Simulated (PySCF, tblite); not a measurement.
Isomers of C5H12FNSi. Computed values, GFN2-xTB/tblite, gas phase, harmonic and unscaled. Errors from tens to a few hundred cm⁻¹ against measured bands are possible. Modes of hydrogen on silicon can be 10 to 20 % off. One conformer each.

Electronic energies: PBE0/pcSseg-1 single points on the GFN2-xTB geometries (PySCF, gas phase).

```csv
SMILES,"electronic energy, lowest = 0 (kJ/mol)"
[H]/N=C/C(C)(C)[SiH2]CF,229.7
C[C@@H]1CC[C@@H]1N[SiH2]F,0.0
C=N[SiH2][C@@H](C)CCF,194.8
C/C(CN)=C(/[SiH3])CF,242.2
CCN([SiH2]F)C1CC1,41.3
```

**Question.** How do GFN2-xTB zero-point energies change the relative energies?

**Answer.** 
| SMILES | ZPE (kJ/mol) | of it from modes above 1550 cm⁻¹ | electronic (kJ/mol) | with ZPE, lowest = 0 (kJ/mol) | lowest mode (cm⁻¹) | rings |
| --- | --- | --- | --- | --- | --- | --- |
| C[C@@H]1CC[C@@H]1N[SiH2]F | 428.9 | 210.1 | 0.0 | 0.0 | 42 | 1 |
| CCN([SiH2]F)C1CC1 | 425.3 | 209.1 | 41.3 | 37.7 | 36 | 1 |
| C=N[SiH2][C@@H](C)CCF | 417.1 | 214.8 | 194.8 | 182.9 | 3i | 0 |
| [H]/N=C/C(C)(C)[SiH2]CF | 417.1 | 218.2 | 229.7 | 217.8 | 40 | 0 |
| C/C(CN)=C(/[SiH3])CF | 414.2 | 214.3 | 242.2 | 227.5 | 32 | 0 |

The zero-point energies span 14.7 kJ/mol, from `C/C(CN)=C(/[SiH3])CF` to `C[C@@H]1CC[C@@H]1N[SiH2]F`. Slightly imaginary modes are left out of the zero-point energy: `C=N[SiH2][C@@H](C)CCF` 2.7i cm⁻¹. The order is unchanged.

**Question.** And how do the electronic energies of GFN2-xTB itself compare?

**Answer.** `C[C@@H]1CC[C@@H]1N[SiH2]F` 0.0; `CCN([SiH2]F)C1CC1` 34.9; `C=N[SiH2][C@@H](C)CCF` 278.4; `[H]/N=C/C(C)(C)[SiH2]CF` 338.6; `C/C(CN)=C(/[SiH3])CF` 327.1 kJ/mol, lowest = 0. Against the energies above, taken from the same isomer `C[C@@H]1CC[C@@H]1N[SiH2]F`, the largest difference is 108.9 kJ/mol.

**Question.** What do entropy and thermal enthalpy add at 298.15 K and 1 bar (rigid rotor, harmonic oscillator, one conformer each)?

**Answer.** 
```json
{"SMILES": "C[C@@H]1CC[C@@H]1N[SiH2]F", "point group": "C1", "symmetry number": "1", "S (J/(mol K))": "412.4", "H − H(0) (kJ/mol)": "28.43", "ZPE + H − H(0) − TS (kJ/mol)": "334.4"}
{"SMILES": "CCN([SiH2]F)C1CC1", "point group": "C1", "symmetry number": "1", "S (J/(mol K))": "420.0", "H − H(0) (kJ/mol)": "29.49", "ZPE + H − H(0) − TS (kJ/mol)": "329.6"}
{"SMILES": "[H]/N=C/C(C)(C)[SiH2]CF", "point group": "C1", "symmetry number": "1", "S (J/(mol K))": "435.2", "H − H(0) (kJ/mol)": "32.22", "ZPE + H − H(0) − TS (kJ/mol)": "319.6"}
{"SMILES": "C/C(CN)=C(/[SiH3])CF", "point group": "C1", "symmetry number": "1", "S (J/(mol K))": "432.5", "H − H(0) (kJ/mol)": "31.42", "ZPE + H − H(0) − TS (kJ/mol)": "316.7"}
```

Not tabulated: `C=N[SiH2][C@@H](C)CCF` (lowest mode only 3i cm⁻¹).

Wall-clock times with 20 atoms in the input: PBE0/pcSseg-1 NMR shielding in PySCF (5 runs), 40 to 85 s each. They ran on one thread of various Arm Neoverse processors. The hosts were shared with other jobs.
